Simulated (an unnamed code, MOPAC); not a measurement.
System: PbCl₂ (charge 0, singlet). SMILES: [Cl][Pb][Cl]
Geometry from a B3LYP-D3(BJ)/def2-TZVP (unnamed code) optimisation:
```xyz
3

Pb     0.0029     0.0033     0.4695
Cl     1.2364     1.4242    -1.1502
Cl    -1.2503    -1.4401    -1.1147
```

Wanted: vertical electron affinity to the doublet, in eV. Terms: each state is the SCF solution reached for its charge and spin; UHF or UKS for open shells; no spin-orbit coupling; no dispersion term unless named; LANL2DZ with its own core potentials from Na on; def2 sets with scalar-relativistic core potentials past Kr; six Cartesian d functions in 6-31G* and its kin unless marked 5d. First-principles rows: single points at B3LYP-D3(BJ) geometries (unnamed code). Semi-empirical rows: differences of heats of formation at the shared geometry for vertical values.

| species | coefficient | E at B3LYP/6-31G* with LANL2DZ past Ar (unnamed code), Eh | E at wB97X-V/def2-TZVPD (unnamed code), Eh | heat of formation at PM6 (MOPAC), kcal/mol |
|---|---|---|---|---|
| charge -1, doublet | -1 | -924.02415 | -1113.30532 | -92.64 |
| charge 0, singlet | +1 | -923.97228 | -1113.25034 | -32.31 |

 1 Eh = 27.2114 eV and 1 eV = 23.0605 kcal/mol.

### Question
Work the quantity out at each level.

### Answer

- B3LYP/6-31G* with LANL2DZ past Ar: the sum of coefficient times E is 0.05187 Eh, or 1.411 eV. Result: 1.41 eV.
- wB97X-V/def2-TZVPD: the sum of coefficient times E is 0.05498 Eh, or 1.496 eV. Result: 1.50 eV.
- PM6: the sum of coefficient times heat of formation is 60.33 kcal/mol, or 2.62 eV.
